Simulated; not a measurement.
P, 15 electrons, occupied as [Ne] 3s2 3p3. Calculated with a radial shooting solver on a logarithmic mesh with Libxc functionals: non-relativistic Kohn-Sham, exchange-only B88, spin-polarised, spherical densities, point nucleus; open shells are filled with parallel spins first.

Radial electron density D(r) = 4 pi r^2 rho(r):

| r (bohr) | D(r) (e/bohr) | spin D(r) |
|---|---|---|
| 0.01044 | 2.194 | -0.000233 |
| 0.01349 | 3.341 | -0.000327 |
| 0.01728 | 4.897 | -0.000410 |
| 0.02233 | 7.028 | -0.000404 |
| 0.02861 | 9.568 | -0.0000954 |
| 0.03696 | 12.46 | 0.00105 |
| 0.04774 | 15.13 | 0.00418 |
| 0.06117 | 16.79 | 0.0112 |
| 0.07902 | 16.86 | 0.0262 |
| 0.1013 | 15.20 | 0.0535 |
| 0.1308 | 12.60 | 0.0998 |
| 0.169 | 10.93 | 0.165 |
| 0.2165 | 11.62 | 0.232 |
| 0.2797 | 14.18 | 0.268 |
| 0.3584 | 15.94 | 0.231 |
| 0.463 | 14.49 | 0.111 |
| 0.5981 | 9.901 | -0.00135 |
| 0.7664 | 5.195 | 0.0554 |
| 0.99 | 2.628 | 0.400 |
| 1.269 | 2.364 | 0.940 |
| 1.639 | 2.643 | 1.37 |
| 2.1 | 2.261 | 1.35 |
| 2.713 | 1.353 | 0.915 |
| 3.504 | 0.5670 | 0.431 |
| 4.49 | 0.1714 | 0.144 |
| 5.801 | 0.03305 | 0.0300 |
| 7.433 | 0.004143 | 0.00396 |
| 9.602 | 0.0002575 | 0.000253 |

D(r) has 3 maxima, at r = 0.0701, 0.370, 1.65 bohr, and minima at 0.179, 1.16 bohr, inside which lie 2.19, 10.36 electrons.

Cost: the calculation behind this took 0.09 s of wall time on one thread (processor not recorded).
